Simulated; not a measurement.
cis-[Mn(NH3)2(acac)2]2+ (C10H20MnN2O4²⁺), relaxed as a quartet with UKS r2SCAN-D4/def2-SVP, starting from the GFN2-xTB (ALPB water) geometry. Force threshold 0.03 eV/Å.

Start:

```xyz
37

C     0.016    2.192    0.877
C     0.883    3.064    1.727
C    -1.365    2.425    0.805
C    -2.216    1.662   -0.012
C    -3.677    1.952   -0.064
C     2.188   -1.683   -0.207
C     3.596   -2.015   -0.565
C     1.598   -2.223    0.948
C     0.274   -1.944    1.315
C    -0.321   -2.582    2.528
Mn   -0.113   -0.099   -0.852
N     0.365    0.986   -2.609
N    -0.995   -1.531   -2.143
O     0.586    1.253    0.238
O    -1.781    0.714   -0.740
O     1.552   -0.912   -0.994
O    -0.470   -1.155    0.651
H     0.928    0.429   -3.259
H     0.942    1.800   -2.381
H    -0.433    1.341   -3.142
H    -0.354   -2.006   -2.784
H    -1.734   -1.119   -2.720
H    -1.455   -2.268   -1.601
H     0.310    3.847    2.210
H     1.380    2.457    2.483
H     1.667    3.507    1.116
H    -1.789    3.210    1.407
H    -3.942    2.802    0.553
H    -4.230    1.075    0.268
H    -3.976    2.138   -1.094
H     4.058   -2.662    0.171
H     3.621   -2.498   -1.541
H     4.172   -1.095   -0.657
H     2.186   -2.864    1.581
H     0.390   -3.231    3.028
H    -1.201   -3.157    2.244
H    -0.660   -1.811    3.218
```

| step | energy (eV) | largest force component (eV/Å) | SCF passes |
| --- | --- | --- | --- |
| 1 | -53142.7694 | 1.484 | 34 |
| 2 | -53142.9556 | 0.727 | 33 |
| 3 | -53143.0040 | 0.113 | 32 |
| 4 | -53143.0133 | 0.103 | 30 |
| 5 | -53143.0254 | 0.240 | 33 |
| 6 | -53143.0328 | 0.270 | 30 |
| 7 | -53143.0390 | 0.140 | 30 |
| 8 | -53143.0422 | 0.103 | 28 |
| 9 | -53143.0429 | 0.063 | 29 |
| 10 | -53143.0432 | 0.007 | 20 |

Force components are those of the run's own axes.

End:

```xyz
37

C     0.042    1.948    0.916
C     0.949    2.697    1.827
C    -1.350    2.089    0.961
C    -2.204    1.551   -0.016
C    -3.655    1.874   -0.058
C     2.172   -1.577   -0.233
C     3.571   -1.947   -0.573
C     1.612   -1.858    1.025
C     0.251   -1.691    1.306
C    -0.370   -2.195    2.560
Mn   -0.133   -0.115   -1.011
N     0.415    0.963   -2.690
N    -1.061   -1.522   -2.211
O     0.652    1.181    0.057
O    -1.780    0.771   -0.962
O     1.497   -1.016   -1.189
O    -0.581   -1.118    0.482
H     0.905    0.404   -3.397
H     1.082    1.681   -2.382
H    -0.358    1.455   -3.151
H    -0.417   -2.127   -2.733
H    -1.731   -1.120   -2.876
H    -1.606   -2.134   -1.592
H     0.395    3.360    2.502
H     1.548    1.981    2.414
H     1.667    3.286    1.233
H    -1.777    2.755    1.712
H    -3.935    2.620    0.694
H    -4.231    0.948    0.113
H    -3.931    2.231   -1.063
H     4.069   -2.478    0.246
H     3.582   -2.570   -1.483
H     4.136   -1.031   -0.817
H     2.237   -2.350    1.771
H     0.361   -2.688    3.210
H    -1.180   -2.901    2.313
H    -0.844   -1.356    3.096
```

By distances, no bond broke or formed. The bond that changes most is Mn11–N13, from 2.12 to 2.07 Å (atoms count from 1).

No frequencies were taken in this run, so the end may be a saddle point.

It took 84 s on 2 threads of AMD EPYC 7R13 on a shared host and a share (18 GiB) of an NVIDIA H100 80GB HBM3, peak host memory 1.1 GiB.
